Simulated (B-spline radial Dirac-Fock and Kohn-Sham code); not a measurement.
Core and valence levels of Md¹⁹⁺

System: Md¹⁹⁺, configuration [Xe] 4f14 5d10 5f2 6s2; nuclear rms radius 5.8921 fm (A = 258).

The computed values come from a radial atomic solver: ΔSCF Dirac-Fock with Breit, self-energy and vacuum polarisation, finite nucleus, configuration average. Correlation and solid-state effects are left out. Energies are counted from the vacuum level.

All terms are in eV, carry their sign (relaxation lowers the binding energy) and add up to the binding energy; ⟨r⟩ is the mean radius of the orbital in the initial state.

| subshell | −ε (Koopmans) | relaxation | Gaunt | retardation | QED | binding energy | ⟨r⟩ (bohr) |
| --- | --- | --- | --- | --- | --- | --- | --- |
| K (1s) | 147099.4 | -105.43 | -741.30 | 72.27 | -358.92 | 145966.0 | 0.012 |
| L1 (2s) | 29053.5 | -59.31 | -95.37 | 7.75 | -63.29 | 28843.3 | 0.049 |
| L2 (2p1/2) | 28102.7 | -66.00 | -159.16 | 13.80 | -8.17 | 27883.2 | 0.039 |
| L3 (2p3/2) | 21939.3 | -57.66 | -95.22 | 23.98 | -8.93 | 21801.5 | 0.050 |
| M1 (3s) | 7957.9 | -30.45 | -19.88 | 1.71 | -14.78 | 7894.5 | 0.127 |
| M2 (3p1/2) | 7521.6 | -32.34 | -32.60 | 2.24 | -2.35 | 7456.5 | 0.119 |
| M3 (3p3/2) | 6054.0 | -27.87 | -19.00 | 5.04 | -2.49 | 6009.7 | 0.139 |
| M4 (3d3/2) | 5382.9 | -31.91 | -14.44 | 1.48 | 0.96 | 5339.0 | 0.120 |
| M5 (3d5/2) | 5105.2 | -30.51 | -10.26 | 1.61 | 0.31 | 5066.3 | 0.126 |
| N1 (4s) | 2490.6 | -11.30 | -4.98 | 0.45 | -4.06 | 2470.7 | 0.274 |
| N2 (4p1/2) | 2286.4 | -11.60 | -8.17 | 0.54 | -0.54 | 2266.7 | 0.271 |
| N3 (4p3/2) | 1880.2 | -9.47 | -4.33 | 1.29 | -0.61 | 1867.1 | 0.309 |
| N4 (4d3/2) | 1560.8 | -9.94 | -2.71 | 0.24 | 0.31 | 1548.7 | 0.302 |
| N5 (4d5/2) | 1488.6 | -9.35 | -1.67 | 0.29 | 0.14 | 1478.0 | 0.313 |
| N6 (4f5/2) | 1067.4 | -10.55 | -0.27 | -0.09 | 0.31 | 1056.8 | 0.295 |
| N7 (4f7/2) | 1047.5 | -10.23 | 0.21 | -0.07 | 0.24 | 1037.6 | 0.300 |
| O1 (5s) | 902.2 | -2.58 | -1.34 | 0.12 | -1.12 | 897.3 | 0.551 |
| O2 (5p1/2) | 813.0 | -2.51 | -2.12 | 0.13 | -0.11 | 808.4 | 0.566 |
| O3 (5p3/2) | 702.0 | -1.85 | -1.08 | 0.35 | -0.14 | 699.3 | 0.634 |
| O4 (5d3/2) | 565.5 | -1.68 | -0.55 | 0.05 | 0.10 | 563.4 | 0.672 |
| O5 (5d5/2) | 547.7 | -1.50 | -0.31 | 0.07 | 0.06 | 546.0 | 0.693 |
| O6,7 (5f) | 394.0 | -1.03 | 0.09 | -0.01 | 0.07 | 393.1 | 0.789 |
| P1 (6s) | 413.2 | -0.40 | -0.45 | 0.04 | -0.37 | 412.0 | 1.023 |

For the deepest level, K (1s), the Breit terms make up -0.458 % of the binding energy, QED -0.246 % and orbital relaxation -0.072 %.

Spin-orbit splittings: 2p 6081.7 eV, 3p 1446.8 eV, 3d 272.7 eV, 4p 399.6 eV, 4d 70.69 eV, 4f 19.22 eV, 5p 109.2 eV, 5d 17.41 eV.

Going to the tabulated ground configuration of the next ion removes an electron from O6,7 (5f), computed at 393.1 eV. NIST lists 412 ± 21 eV as the ionisation energy of this species (theoretical), +18.90 eV from the computed value, within the stated uncertainty.
